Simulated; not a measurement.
Reactions of CH4BF2Sb (`FB(F)[CH2][SbH2]`).

Isolated molecules relaxed with PBE0-D4/def2-TZVP; ΔE leaves out vibrations. CBS: MP2 limit from def2 TZ/QZ plus the TZ coupled-cluster correction, frozen cores. This one scheme is used for every species, atoms too. Functionals use def2-TZVPP. B3LYP here is the variant with VWN-RPA as its local correlation; programs differ in this. Open shells (•) are unrestricted, without spin–orbit coupling. Spin–orbit coupling would lower the free atoms: a little for B, C, F. def2 core potentials past Kr. For I, Sb, Se outer-core shells are correlated without core-valence functions, so the limit isn't a true one: a few kJ/mol of doubt a bond, and 10 to 20 or more in all where bonds break to atoms. Scalar relativity is left out up to krypton. Each species was taken in one conformer, which may not be the lowest.

| reaction | B3LYP-D4 (kJ/mol) | PBE-D4 (kJ/mol) | PBE0-D4 (kJ/mol) |
| --- | --- | --- | --- |
| `FB(F)[CH2][SbH2]` → B• + C• + 2 F• + 4 H• + Sb• | 3348 | 3414 | 3338 |
| `FB(F)[CH2][SbH2]` + HI → `[SbH2][I]` + `CB(F)F` | -107 | -103 | -105 |
| `FB(F)[CH2][SbH2]` + `COC1CO1` → `FB(F)C1CO1` + `CO[CH2][SbH2]` | 73 | 74 | 77 |
| `FB(F)[CH2][SbH2]` + `N[SiH3]` → `[SiH3][NH][SbH2]` + `CB(F)F` | -4 | 1 | 1 |
| `FB(F)[CH2][SbH2]` + `N[SiH](O)F` → `N[SiH](F)[O][SbH2]` + `CB(F)F` | -29 | -21 | -18 |
| `FB(F)[CH2][SbH2]` + `C=C` → `C=CCB(F)F` + `[SbH3]` | 25 | 23 | 21 |
| `FB(F)[CH2][SbH2]` + CH₃SH → `S[CH2][SbH2]` + `CB(F)F` | 18 | 18 | 18 |
| `FB(F)[CH2][SbH2]` + `CC(C)[SiH3]` → `C[CH](C)[SbH2]` + `FB(F)C[SiH3]` | 2 | 2 | 1 |
| `FB(F)[CH2][SbH2]` + `O[SiH3]` → `[SiH3][O][SbH2]` + `CB(F)F` | -24 | -15 | -13 |
| `FB(F)[CH2][SbH2]` + H₂Se → `FB(F)[SeH]` + `[CH3][SbH2]` | -24 | -27 | -25 |

**Question.** Give the CCSD(T)/CBS values in the same order. (An estimate is asked.)

**Answer.** The program gave: 3340, -102, 75, -1, -21, 31, 16, -2, -17, -24 kJ/mol.

Largest T1 diagnostic: 0.014, for `[SbH3]`.

Wall times of runs on species here (2 to 14 atoms): PBE-D4/def2-TZVPP single point (24 runs), 0.4 to 3.6 s each on 2 to 4 threads; B3LYP-D4/def2-TZVPP single point (24 runs), 0.4 to 6 s each on 2 to 4 threads; PBE0-D4/def2-TZVP relaxation (24 runs), 1.9 to 77 s each on 2 to 4 threads; CCSD(T)/def2-TZVPP single point (24 runs), 0.8 s to 5.7 min each on 2 to 4 threads, plus one NVIDIA H100 GPU for one of the runs. They ran on various AMD EPYC, Arm Neoverse and Intel Xeon processors (where recorded). Some hosts and some GPUs were shared, so the times are rough. The program was a development build.
